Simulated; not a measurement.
Species: ScCl, net charge 0, singlet state. SMILES: [Sc][Cl]

Atoms: Sc1, Cl2. Bonds: Sc1-Cl2.

Optimised bond lengths (Å) and angles (degrees) at several levels: HF/def2-TZVP with the program; r2SCAN/def2-TZVP with the program; MP2/def2-TZVP (frozen core, including Sc 3s and 3p) with the program. All three are spin-restricted.

```json
[
 {"coordinate": "Sc1-Cl2", "HF/def2-TZVP": "2.281", "r2SCAN/def2-TZVP": "2.220", "MP2/def2-TZVP": "2.251"}
]
```
